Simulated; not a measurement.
Dy I, configuration [Xe] 4f10 6s2. All-electron calculation, scalar-relativistic Kohn-Sham, BLYP, spin-polarised, spherical densities, finite nucleus; open shells are filled with parallel spins first (spin-orbit coupling, left out, can overturn this in heavy ions); Fermi nuclear charge, rms radius 5.2218 fm. Program: a radial shooting solver on a logarithmic mesh with Libxc functionals.

Local quantities along the radius. ELF = 1/(1 + alpha^2) is the electron localisation function; alpha = (tau - tau_W)/tau_unif compares the Pauli kinetic energy density with that of the uniform gas (summed over spins); 4 pi r^2 rho is in e/bohr; -r V(r) is the screened charge that the Kohn-Sham potential of spin up presents (atomic units). tau is taken from the large components.

r (bohr)	ELF	alpha	4 pi r^2 rho	-r V(r)
0.001053	0.999	0.02392	5.096	65.65
0.00145	0.999	0.02510	8.474	65.49
0.002013	0.999	0.02749	13.97	65.27
0.002772	0.999	0.03166	22.14	64.97
0.003848	0.998	0.03920	34.09	64.56
0.005299	0.997	0.05264	49.28	64.00
0.007356	0.994	0.07988	66.77	63.23
0.01013	0.981	0.1384	81.57	62.23
0.01406	0.924	0.2876	88.49	60.88
0.01937	0.696	0.6615	84.71	59.18
0.02688	0.368	1.310	78.33	56.95
0.03702	0.384	1.265	85.93	54.23
0.05139	0.664	0.7115	109.1	50.85
0.07135	0.726	0.6149	116.5	46.75
0.09825	0.439	1.130	95.75	42.08
0.1364	0.412	1.195	92.40	36.72
0.1878	0.721	0.6227	104.5	31.16
0.2607	0.544	0.9153	70.68	25.29
0.3591	0.261	1.683	45.83	19.61
0.4985	0.699	0.6569	54.93	14.22
0.6865	0.597	0.8222	37.61	9.637
0.9529	0.329	1.428	17.72	6.214
1.312	0.528	0.9449	10.90	3.960
1.822	0.495	1.010	5.048	2.428
2.509	0.144	2.441	1.643	1.528
3.483	0.268	1.653	0.7698	1.018
4.835	0.880	0.3697	0.3996	0.7190
6.658	0.948	0.2340	0.1106	0.4980
9.242	0.645	0.7422	0.01158	0.3071
12.73	0.007	11.91	0.0004130	0.1842

On this mesh the ELF has minima near r = 0.032, 0.12, 0.36, 0.95, 3.0 bohr, which separate the shells, and maxima near 0.060 (0.74), 0.22 (0.73), 0.58 (0.71), 1.6 (0.58), 6.7 (0.95).

Run time: the run behind this took 0.35 s (wall time) on one thread (processor not recorded).
